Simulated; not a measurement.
Method: the program with B3LYP-D3(BJ)/def2-TZVP // B3LYP-D3(BJ)/def2-SVP. Gas-phase values, no solvent. One relaxed conformer stands for a flexible species; it need not be the lowest. B3LYP has the VWN-RPA correlation part, as in Gaussian.  In the def2 sets, heavy atoms carry core potentials.

Reference species (SMILES): `CCCC[Te]O` (neutral, multiplicity 1).

- hole reorganisation energy (four-point): 0.558 eV
- HOMO–LUMO gap: 3.94 eV
- adiabatic ionisation energy (no zero-point term): 7.69 eV

After one change: the hole reorganisation energy (four-point) is nearly the same; the HOMO–LUMO gap stays essentially unchanged; the adiabatic ionisation energy (no zero-point term) rises by 0.05 eV.

Task: Name the change that produced these shifts. The new species is one of these.
(A) `C=CCC[Te]O`
(B) `O[Te]Cc1ccccc1`
(C) `O[Te]CC(F)(F)F` (H–O–Te–C torsion -81°, O–Te–C–C torsion 80°)
(D) `C=C[Te]O` (C–C–Te–O torsion -3°, C–Te–O–H torsion -87°)

Result: A, `C=CCC[Te]O`
